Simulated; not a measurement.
Species: S I. Configuration: [Ne] 3s2 3p4 (the NIST ground configuration). Calculated with a radial shooting solver on a logarithmic mesh with Libxc functionals: scalar-relativistic Kohn-Sham, BLYP, spin-unpolarised, spherical densities, finite nucleus; Fermi nuclear charge, rms radius 3.2611 fm.

Radial electron density D(r) = 4 pi r^2 rho(r):

| r (bohr) | D(r) (e/bohr) |
|---|---|
| 0.006565 | 1.215 |
| 0.008412 | 1.874 |
| 0.01078 | 2.843 |
| 0.01381 | 4.222 |
| 0.01756 | 6.034 |
| 0.0225 | 8.435 |
| 0.02884 | 11.29 |
| 0.03696 | 14.29 |
| 0.04698 | 16.80 |
| 0.0602 | 18.27 |
| 0.07715 | 17.97 |
| 0.09886 | 15.96 |
| 0.1257 | 13.45 |
| 0.161 | 12.10 |
| 0.2064 | 13.25 |
| 0.2645 | 16.07 |
| 0.3362 | 17.68 |
| 0.4308 | 15.77 |
| 0.5521 | 10.69 |
| 0.7075 | 5.596 |
| 0.9066 | 3.171 |
| 1.153 | 3.165 |
| 1.477 | 3.542 |
| 1.893 | 2.978 |
| 2.425 | 1.794 |
| 3.083 | 0.8105 |
| 3.951 | 0.2602 |
| 5.063 | 0.05772 |
| 6.488 | 0.008001 |

D(r) has 3 maxima, at r = 0.0657, 0.339, 1.47 bohr, and minima at 0.164, 1.01 bohr, inside which lie 2.18, 10.36 electrons.

The calculation behind this took 0.05 s on one thread (processor not recorded).
